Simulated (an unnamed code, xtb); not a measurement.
One start relaxed at several levels (xtb for GFN2-xTB, else the unnamed code in def2-TZVP; correlated levels with the program's default frozen cores; the unnamed code runs restricted): SiO(CH3)2, start shape: T-shaped, trans C/O.

```xyz
10

Si     0.2725    -0.1820     1.1075
O      0.7904     0.9159     2.2632
C     -0.3356    -1.4709    -0.2491
H     -0.5022    -0.9533    -1.1938
H      0.4240    -2.2405    -0.3861
H     -1.2658    -1.9339     0.0800
C      0.1686     1.2655    -0.2211
H      0.4669     2.2061     0.2416
H      0.8356     1.0432    -1.0541
H     -0.8543     1.3499    -0.5880
```
Charge 0, spin multiplicity 1.

MP2 started from a stationary point reached with PBE0/def2-TZVP. The start has about Cs symmetry, which a relaxation tends to keep; saddle points are then followed down their imaginary modes, and whether a run stops on one can hang on numerical noise. Bonds are judged by distance (1.2 times the sum of covalent radii, 1.32 for bridging hydrogen, 1.5 where pieces are held stiffly; atoms across a flat four-ring of two O, N, S or halogen bridges, and doubly bridged s-block atoms, are not joined).

```tsv
level	first stationary point	lowering from it (kcal/mol)	final structure	point group	C–Si bonds (Å)	O–Si bonds (Å)	C–H bonds (Å)	lowest mode (cm⁻¹)	rough cost (core-s, shared machine)
GFN2-xTB	first-order saddle, 50i cm⁻¹	0.1	same bonds, trigonal planar	C2	1.895	1.510	1.087 to 1.088	23	-
PBE	first-order saddle, 68i cm⁻¹	0.3	same bonds, trigonal planar	C2v	1.870	1.539	1.097 to 1.101	45	500
PBE0	first-order saddle, 69i cm⁻¹	0.3	same bonds, trigonal planar	C2v	1.856	1.520	1.090 to 1.094	41	700
MP2	first-order saddle, 82i cm⁻¹	0.3	same bonds, trigonal planar	C2v	(withheld)	(withheld)	(withheld)	44	2000 (from a pre-relaxed start)
```

Estimate the withheld MP2 entries.


- MP2, C–Si bonds (Å): 1.859
- MP2, O–Si bonds (Å): 1.534
- MP2, C–H bonds (Å): 1.089 to 1.093
